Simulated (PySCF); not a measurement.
**Atomic charges against the basis set**

Species: C₃H₆F₂Ge.
Structure used (PBE0-D3(BJ)/def2-SVP), in Å, numbered top down from 1:
```
atom  x, y, z in Å
C1    -0.9521   -1.1283   -0.7405
C2    -0.2759   -0.1672   -0.1056
Ge3    1.6782   -0.0694   -0.1320
C4    -1.0146    0.8854    0.6597
F5    -0.5601    2.1154    0.3154
F6    -0.7921    0.7416    1.9877
H7    -0.4483   -1.9265   -1.2938
H8    -2.0489   -1.1594   -0.7311
H9     2.1822   -1.3933   -0.7327
H10    2.2250    0.1116    1.2915
H11    2.1406    1.1045   -1.0096
H12   -2.1058    0.8593    0.4872
```

PBE0 throughout (PySCF), one geometry, spherical d and f functions. Geometry: PBE0-D3(BJ)/def2-SVP, one conformer, isolated molecule. The calculation is non-relativistic, for germanium too. Atoms taken as equivalent share a column and are averaged. The first 7 of 9 kinds of atom are listed.

Mulliken charges (e):

| basis | functions | C1 | C2 | Ge3 | C4 | F5/F6 | H7 | H8 |
| --- | --- | --- | --- | --- | --- | --- | --- | --- |
| STO-3G | 49 | -0.165 | -0.155 | +0.390 | +0.144 | -0.116 | +0.080 | +0.078 |
| pcSseg-0 | 82 | -0.353 | -0.561 | +0.486 | +0.507 | -0.362 | +0.240 | +0.233 |
| 6-31G | 84 | -0.347 | -0.176 | +0.395 | +0.380 | -0.304 | +0.182 | +0.173 |
| 6-31G* | 114 | -0.418 | +0.010 | -0.081 | +0.487 | -0.315 | +0.193 | +0.182 |
| cc-pVDZ | 127 | +0.014 | -0.322 | +0.262 | +0.436 | -0.204 | +0.057 | +0.049 |
| def2-SVP | 132 | -0.053 | -0.310 | +0.338 | +0.498 | -0.231 | +0.066 | +0.058 |
| aug-cc-pVDZ | 205 | +0.769 | +0.091 | -0.569 | +1.298 | -0.460 | -0.475 | -0.411 |
| def2-TZVP | 239 | -0.256 | -0.082 | +0.081 | +0.260 | -0.190 | +0.140 | +0.133 |
| cc-pVTZ | 277 | -0.250 | -0.134 | +0.314 | +0.344 | -0.191 | +0.132 | +0.119 |
| pcSseg-2 | 327 | -0.065 | -0.171 | +0.307 | +0.556 | -0.273 | +0.074 | +0.052 |

IAO charges (e):

```
      basis  functions      C1      C2     Ge3      C4   F5/F6      H7      H8
     STO-3G         49  -0.244  -0.310  +0.662  +0.184  -0.141  +0.130  +0.128
   pcSseg-0         82  -0.253  -0.262  +0.392  +0.394  -0.276  +0.157  +0.146
      6-31G         84  -0.272  -0.242  +0.412  +0.389  -0.282  +0.163  +0.153
     6-31G*        114  -0.264  -0.248  +0.427  +0.448  -0.295  +0.155  +0.146
    cc-pVDZ        127  -0.269  -0.249  +0.457  +0.444  -0.295  +0.156  +0.147
   def2-SVP        132  -0.258  -0.251  +0.469  +0.446  -0.296  +0.151  +0.143
aug-cc-pVDZ        205  -0.277  -0.246  +0.459  +0.448  -0.306  +0.161  +0.152
  def2-TZVP        239  -0.275  -0.254  +0.476  +0.455  -0.307  +0.160  +0.151
    cc-pVTZ        277  -0.276  -0.253  +0.473  +0.454  -0.305  +0.160  +0.151
   pcSseg-2        327  -0.275  -0.254  +0.473  +0.454  -0.307  +0.160  +0.151
```

Hirshfeld charges (e):

```tsv
basis	functions	C1	C2	Ge3	C4	F5/F6	H7	H8
STO-3G	49	-0.063	-0.095	+0.286	+0.161	-0.086	+0.025	+0.024
pcSseg-0	82	-0.071	-0.103	+0.311	+0.144	-0.112	+0.050	+0.050
6-31G	84	-0.067	-0.107	+0.281	+0.152	-0.112	+0.058	+0.052
6-31G*	114	-0.069	-0.095	+0.244	+0.145	-0.102	+0.056	+0.050
cc-pVDZ	127	-0.074	-0.102	+0.285	+0.133	-0.095	+0.053	+0.050
def2-SVP	132	-0.074	-0.100	+0.285	+0.139	-0.101	+0.053	+0.051
aug-cc-pVDZ	205	-0.080	-0.112	+0.298	+0.131	-0.103	+0.058	+0.055
def2-TZVP	239	-0.078	-0.107	+0.294	+0.132	-0.104	+0.056	+0.053
cc-pVTZ	277	-0.077	-0.108	+0.294	+0.133	-0.100	+0.056	+0.053
pcSseg-2	327	-0.079	-0.109	+0.297	+0.131	-0.104	+0.057	+0.054
```

Which scheme is steadiest as the basis changes?

Largest range over the bases for any column: Hirshfeld 0.07 e, IAO 0.27 e, Mulliken 1.19 e. Hirshfeld charges move least and Mulliken charges most, counted in e. Without the minimal STO-3G basis the ranges are Hirshfeld 0.07, IAO 0.08, Mulliken 1.19 e.

How much do the charges still move between the two largest bases, cc-pVTZ and pcSseg-2?

At most, over all atoms: Mulliken 0.213 e, IAO 0.002 e, Hirshfeld 0.004 e.

What do the same runs give for the total energy, the frontier levels and the dipole moment?

```
      basis  energy (Eh)  HOMO (eV)  LUMO (eV)  μ (D)
     STO-3G   -2365.8187      -5.13       2.94   0.95
   pcSseg-0   -2390.8672      -8.57      -0.81   2.55
      6-31G   -2393.5491      -8.30      -0.57   2.55
     6-31G*   -2393.6901      -8.13      -0.42   2.06
    cc-pVDZ   -2393.9697      -8.24      -0.62   2.09
   def2-SVP   -2393.4874      -8.33      -0.71   2.18
aug-cc-pVDZ   -2393.9965      -8.37      -0.92   2.24
  def2-TZVP   -2394.1188      -8.38      -0.86   2.20
    cc-pVTZ   -2394.1423      -8.35      -0.80   2.16
   pcSseg-2   -2394.1575      -8.41      -0.92   2.27
```

The dipole is fixed by the density alone, so its range of 1.60 D shows that the density itself changes with the basis, not only its division among atoms.

Timing: 10 timed runs behind this (inputs of 12 atoms) needed 4.6 to 65 s of wall time each (median 15 s), on one thread of Arm Neoverse V1. Of these: PBE0/STO-3G NMR shielding, 4.6 s; PBE0/6-31G NMR shielding, 9.2 s; PBE0/def2-SVP NMR shielding, 14 s; PBE0/cc-pVDZ NMR shielding, 15 s; PBE0/def2-TZVP NMR shielding, 37 s; PBE0/pcSseg-2 NMR shielding, 65 s. Each time covers all that its run computed. The hosts were shared with other jobs, which can slow a run.
